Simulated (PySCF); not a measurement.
Isomers of C6H7NO2.

All values: PBE0/def2-SVPD (PySCF) at GFN2-xTB geometries, gas phase, one conformer each. Core orbitals are frozen in the response; Δα² is half the sum of the squared differences of the principal polarisabilities.

Question: Rank by HOMO–LUMO gap, highest first.
A. `[CH3:1][NH:2][c:3]1[cH:4][o:5][cH:6][cH:7][c:8]1=[O:9]` with C1–N2–C3–C4 15°
B. `[N:1]#[C:2][C@H:3]1[CH2:4][CH2:5][CH2:6][O:7][C:8]1=[O:9]` with C2–C3–C4–C5 92°, C3–C4–C5–C6 -24°, C4–C5–C6–O7 64°, C5–C6–O7–C8 -49°
C. `[CH3:1][CH2:2][C@@H:3]1[O:4][C:5](=[O:6])[C@@H:7]1[C:8]#[N:9]` with C1–C2–C3–O4 180°
D. `[NH2:1][C:2](=[O:3])[C@@:4]12[CH2:5][C@@H:6]1[C@@H:7]2[CH:8]=[O:9]` with H–N1–C2–O3 4° and 172°, N1–C2–C4–C5 173°, C6–C7–C8–O9 155°

Answer: C (8.03 eV), B (7.65 eV), D (6.17 eV), A (4.96 eV).

Question: Rank by HOMO energy, highest first.
A. `[NH2:1][C:2](=[O:3])[C@@:4]12[CH2:5][C@@H:6]1[C@@H:7]2[CH:8]=[O:9]` with H–N1–C2–O3 4° and 172°, N1–C2–C4–C5 173°, C6–C7–C8–O9 155°
B. `[CH3:1][NH:2][c:3]1[cH:4][o:5][cH:6][cH:7][c:8]1=[O:9]` with C1–N2–C3–C4 15°
C. `[CH3:1][C:2](=[O:3])[CH2:4][C:5](=[O:6])[CH2:7][C:8]#[N:9]` with C1–C2–C4–C5 -114°, C2–C4–C5–O6 99°, C4–C5–C7–C8 -66°
D. `[N:1]#[C:2][C@H:3]1[CH2:4][CH2:5][CH2:6][O:7][C:8]1=[O:9]` with C2–C3–C4–C5 92°, C3–C4–C5–C6 -24°, C4–C5–C6–O7 64°, C5–C6–O7–C8 -49°
E. `[CH3:1][CH2:2][C@@H:3]1[O:4][C:5](=[O:6])[C@@H:7]1[C:8]#[N:9]` with C1–C2–C3–O4 180°

Answer: B (-6.11 eV), A (-7.33 eV), C (-8.10 eV), D (-8.36 eV), E (-8.79 eV).

All values together:

```tsv
SMILES	μ (D)	HOMO (eV)	LUMO (eV)	α (Å³)	Δα (Å³)
CC[C@@H]1OC(=O)[C@@H]1C#N	4.94	-8.79	-0.77	11.32	3.36
N#C[C@H]1CCCOC1=O	5.36	-8.36	-0.71	11.13	1.58
CC(=O)CC(=O)CC#N	3.78	-8.10	-1.86	11.67	3.34
CNc1coccc1=O	3.17	-6.11	-1.15	12.98	7.71
NC(=O)[C@@]12C[C@@H]1[C@@H]2C=O	1.15	-7.33	-1.16	11.99	4.61
```

Conformers: `[CH3:1][CH2:2][C@@H:3]1[O:4][C:5](=[O:6])[C@@H:7]1[C:8]#[N:9]` with C1–C2–C3–O4 180°; `[N:1]#[C:2][C@H:3]1[CH2:4][CH2:5][CH2:6][O:7][C:8]1=[O:9]` with C2–C3–C4–C5 92°, C3–C4–C5–C6 -24°, C4–C5–C6–O7 64°, C5–C6–O7–C8 -49°; `[CH3:1][C:2](=[O:3])[CH2:4][C:5](=[O:6])[CH2:7][C:8]#[N:9]` with C1–C2–C4–C5 -114°, C2–C4–C5–O6 99°, C4–C5–C7–C8 -66°; `[CH3:1][NH:2][c:3]1[cH:4][o:5][cH:6][cH:7][c:8]1=[O:9]` with C1–N2–C3–C4 15°; `[NH2:1][C:2](=[O:3])[C@@:4]12[CH2:5][C@@H:6]1[C@@H:7]2[CH:8]=[O:9]` with H–N1–C2–O3 4° and 172°, N1–C2–C4–C5 173°, C6–C7–C8–O9 155°.

Time and hardware: 5 timed runs behind this (TDDFT PBE0/def2-SVPD; inputs of 16 atoms) needed 46 to 86 s of wall time each (median 52 s), on one thread of various Arm Neoverse and Intel Xeon processors. The hosts were shared, so the times are rough.
